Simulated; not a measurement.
Reaction (cleavage of the Si–B bond): `C[SiH2]B(N)F` + `[SH][SbH2]` → `C[SiH2][S][SbH2]` + `NBF`

Gas-phase electronic energies from the program, PBE0-D4/def2-TZVP geometries. CCSD(T)/CBS is the MP2 limit (def2-TZVPP, def2-QZVPP) plus CCSD(T) − MP2 in def2-TZVPP, frozen cores. This one scheme is used for every species. def2 core potentials past Kr. For Sb outer-core shells are correlated without core-valence functions, which leaves a few kJ/mol of doubt a bond. Each species was taken in one conformer, which may not be the lowest.

```
           species  HF/def2-TZVPP energy (Eh)
    `C[SiH2]B(N)F`                 -509.66614
      `[SH][SbH2]`                 -638.55677
`C[SiH2][S][SbH2]`                 -967.75213
             `NBF`                 -180.50682
```

Work out ΔE.

ΔE = (-967.75213) + (-180.50682) − (-509.66614) − (-638.55677) = -0.03604 Eh = -0.98 eV. CCSD(T)/CBS gives -0.98 eV.

Largest T1 diagnostic among the species: 0.013.

From PBE to PBE0 (25 % exact exchange), in def2-TZVPP and without D4, ΔE moves by −0.06 eV. The D4 term adds −0.07 eV with B3LYP and −0.04 eV with PBE0; it sums over pairs of atoms, weighted by their polarisabilities, and B3LYP, whose exchange is more repulsive, gets the larger term.

B3LYP here is the variant with VWN-RPA as its local correlation; programs differ in this.

Wall-clock times of runs on species here (5 to 12 atoms): PBE0-D4/def2-TZVPP single point (4 runs), 0.45 to 3.7 s each on 2 to 4 threads; CCSD(T)/def2-QZVPP single point, 2.8 min on 2 threads. They ran on various Arm Neoverse and Intel Xeon processors (where recorded). Some hosts were shared, and the program was a development build.
